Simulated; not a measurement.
Se, 34 electrons, occupied as [Ar] 3d10 4s2 4p4 (the NIST ground configuration). Method: scalar-relativistic Kohn-Sham, PBE, spin-unpolarised, spherical densities, finite nucleus; Fermi nuclear charge, rms radius 4.14 fm; computed with a radial shooting solver on a logarithmic mesh with Libxc functionals.

Local quantities along the radius. ELF = 1/(1 + alpha^2) is the electron localisation function; alpha = (tau - tau_W)/tau_unif compares the Pauli kinetic energy density with that of the uniform gas; s = |grad rho|/(2 (3 pi^2)^(1/3) rho^(4/3)) is the reduced gradient; -r V(r) is the screened charge that the Kohn-Sham potential presents (atomic units); r v_xc is r times the local exchange-correlation potential (hartree bohr). tau is taken from the large components.

| r (bohr) | ELF | alpha | s | -r V(r) | r v_xc |
|---|---|---|---|---|---|
| 0.003832 | 1.000 | 0.02126 | 0.4724 | 33.49 | -0.1461 |
| 0.00503 | 0.999 | 0.02345 | 0.4654 | 33.32 | -0.1752 |
| 0.006602 | 0.999 | 0.02696 | 0.4667 | 33.09 | -0.2110 |
| 0.008666 | 0.999 | 0.03261 | 0.4767 | 32.79 | -0.2539 |
| 0.01137 | 0.998 | 0.04207 | 0.4965 | 32.41 | -0.3036 |
| 0.01505 | 0.996 | 0.05962 | 0.5294 | 31.90 | -0.3599 |
| 0.01975 | 0.991 | 0.09298 | 0.5766 | 31.27 | -0.4159 |
| 0.02593 | 0.974 | 0.1646 | 0.6408 | 30.48 | -0.4670 |
| 0.03403 | 0.900 | 0.3336 | 0.7157 | 29.51 | -0.5057 |
| 0.04467 | 0.651 | 0.7314 | 0.7595 | 28.33 | -0.5278 |
| 0.05864 | 0.347 | 1.371 | 0.6598 | 26.90 | -0.5381 |
| 0.07697 | 0.321 | 1.456 | 0.4062 | 25.23 | -0.5793 |
| 0.101 | 0.565 | 0.8769 | 0.2893 | 23.36 | -0.7158 |
| 0.1326 | 0.771 | 0.5451 | 0.3716 | 21.22 | -0.8418 |
| 0.1741 | 0.753 | 0.5723 | 0.5388 | 18.84 | -0.8840 |
| 0.2285 | 0.424 | 1.166 | 0.6445 | 16.27 | -0.8355 |
| 0.2999 | 0.250 | 1.730 | 0.3683 | 13.56 | -0.8103 |
| 0.3936 | 0.561 | 0.8848 | 0.2140 | 10.96 | -1.025 |
| 0.5167 | 0.769 | 0.5484 | 0.3683 | 8.415 | -1.165 |
| 0.6781 | 0.722 | 0.6204 | 0.6099 | 6.224 | -1.126 |
| 0.8901 | 0.418 | 1.181 | 0.8791 | 4.510 | -0.9495 |
| 1.178 | 0.191 | 2.061 | 0.7925 | 3.173 | -0.7939 |
| 1.546 | 0.468 | 1.065 | 0.5482 | 2.296 | -0.8611 |
| 2.029 | 0.763 | 0.5575 | 0.7162 | 1.615 | -0.9016 |
| 2.663 | 0.713 | 0.6352 | 1.115 | 1.087 | -0.8129 |
| 3.496 | 0.448 | 1.109 | 1.839 | 0.7106 | -0.6330 |
| 4.589 | 0.141 | 2.466 | 3.341 | 0.5012 | -0.4862 |
| 6.023 | 0.019 | 7.198 | 7.242 | 0.3574 | -0.3557 |
| 7.906 | 0.001 | 32.38 | 19.92 | 0.1828 | -0.1827 |

On this mesh the ELF has minima near r = 0.067, 0.30, 1.2 bohr, which separate the shells, and maxima near 0.15 (0.79), 0.59 (0.77), 2.3 (0.77).

Timing: the run behind this needed 0.09 s of wall time on one thread (processor not recorded).
